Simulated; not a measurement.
Nb3+, 38 electrons, occupied as [Ar] 3d10 4s1 4p6 4d3 (not the ground configuration). Method: scalar-relativistic Kohn-Sham, HCTH/407, spin-polarised, spherical densities, finite nucleus; open shells are filled with parallel spins first (spin-orbit coupling, left out, can overturn this in heavy ions); Fermi nuclear charge, rms radius 4.324 fm; computed with a radial shooting solver on a logarithmic mesh with Libxc functionals.

Local quantities along the radius. ELF = 1/(1 + alpha^2) is the electron localisation function; alpha = (tau - tau_W)/tau_unif compares the Pauli kinetic energy density with that of the uniform gas (summed over spins). tau is taken from the large components.

```
   r/bohr * ELF (the largest magnitude, 1, reaches the edge; | marks zero)
 0.001836 |                                                      *
 0.002391 |                                                      *
 0.003138 |                                                      *
 0.004119 |                                                      *
 0.005363 |                                                      *
  0.00704 |                                                      *
 0.009241 |                                                      *
  0.01203 |                                                      *
  0.01579 |                                                      *
  0.02073 |                                                    *
  0.02699 |                                                 *
  0.03543 |                                    *
  0.04651 |                   *
  0.06056 |                 *
  0.07949 |                             *
   0.1043 |                                        *
   0.1359 |                                       *
   0.1783 |                       *
   0.2341 |               *
   0.3048 |                               *
   0.4001 |                                          *
   0.5251 |                                    *
   0.6893 |            *
   0.8975 |                *
    1.178 |                                       *
    1.546 |                                     *
    2.013 |                     *
    2.643 |     *
    3.469 |*
    4.517 *
    5.929 *
```

On this mesh the ELF has minima near r = 0.053, 0.23, 0.78 bohr, which separate the shells, and maxima near 0.12 (0.77), 0.40 (0.78), 1.3 (0.74).

Run time: the run behind this needed 0.32 s of wall time on one thread of Intel Xeon Platinum 8488C. The host was shared with other jobs, which can slow a run.
